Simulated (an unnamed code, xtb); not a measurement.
Zero-point energy: GFN2-xTB against CCSD(T) for 12 period-4 main-group species (kcal/mol; each level at its own relaxed geometries; xtb for GFN1-xTB, GFN2-xTB; the unnamed code for the rest; where no basis is named, def2-TZVP; correlated levels with the program's default frozen cores; DFT functionals carry a dispersion term only where D3 is named; B3LYP without a tag has the VWN-RPA local term).

| species | quantity | GFN2-xTB | GFN1-xTB | B3LYP/6-31G* | CCSD(T) | GFN2-xTB − CCSD(T) |
|---|---|---|---|---|---|---|
| [GaH2]+, singlet | harmonic zero-point energy | 5.28 | 7.34 | 7.73 | 8.02 | -2.74 |
| [AsH4]+, singlet | harmonic zero-point energy | 17.91 | 19.81 | 20.25 | 20.51 | -2.60 |
| [GeH3]+, singlet | harmonic zero-point energy | 10.83 | 11.63 | 12.97 | 13.33 | -2.50 |
| [SeH3]+, singlet | harmonic zero-point energy | 12.59 | 14.52 | 14.87 | 14.83 | -2.24 |
| GaH3, singlet | harmonic zero-point energy | 9.71 | 11.49 | 11.47 | 11.81 | -2.11 |
| [GaHF]+, singlet | harmonic zero-point energy | 3.89 | 4.93 | 5.45 | 5.62 | -1.74 |
| GeHF, singlet | harmonic zero-point energy | 3.58 | 4.53 | 4.64 | 4.84 | -1.27 |
| [GaHCl]+, singlet | harmonic zero-point energy | 3.95 | 4.72 | 4.88 | 5.15 | -1.20 |
| hydrogen selenide, singlet | harmonic zero-point energy | 7.44 | 8.41 | 8.46 | 8.59 | -1.15 |
| GeH2, singlet | harmonic zero-point energy | 5.85 | 6.99 | 6.73 | 6.98 | -1.13 |
| GeH4, singlet | harmonic zero-point energy | 18.13 | 18.14 | 18.33 | 18.78 | -0.65 |
| [GeHO]+, singlet | harmonic zero-point energy | 7.39 | 7.28 | 6.90 | 7.24 | +0.16 |

Over these rows GFN2-xTB lies above CCSD(T) in 1 and below it in 11. Mean signed difference -1.60 kcal/mol (median -1.50), mean absolute 1.62 kcal/mol. Range: -2.74 ([GaH2]+, singlet) to +0.16 ([GeHO]+, singlet); the mean absolute value is 15.5 % of the mean CCSD(T) value.

CCSD(T) is a level with limits of its own, so these are differences from it and not errors. Atoms up to krypton are treated without relativity. How the rows were picked: each rests on the lowest structure that CCSD(T) found for a species, here main-group singlets alone, and only if it has the bonds drawn (isomer and cluster sets apart). 14 such values of this class stand on points that pass the checks (modes over 15 cm⁻¹, clear bonding, no singlet with degenerate open orbitals and, where defined, T1 under 0.022 for singlets or 0.03 for open shells and <S²> within 0.1 of the pure value); d metals and atoms beyond krypton are not taken. For 13 of them GFN2-xTB reaches like points (same bonds, angles within 12°, torsions within 30°, angle sums at three-coordinate atoms within 8°) that pass too; the other 1 are left out, so the spread may be understated. These 12, one a species, are a random draw from those not tabulated elsewhere. Differences are taken before rounding.

GeHF, singlet: The run left the line of its start without a push: numerical noise or an electronic solution of lower symmetry bent it.
GeHF, singlet, GeH2, singlet: The log notes that the restricted HF determinant, a minimum among restricted ones, is lowered by spin polarisation, as is common in HF with low-lying triplets, stretched bonds or diradicals.
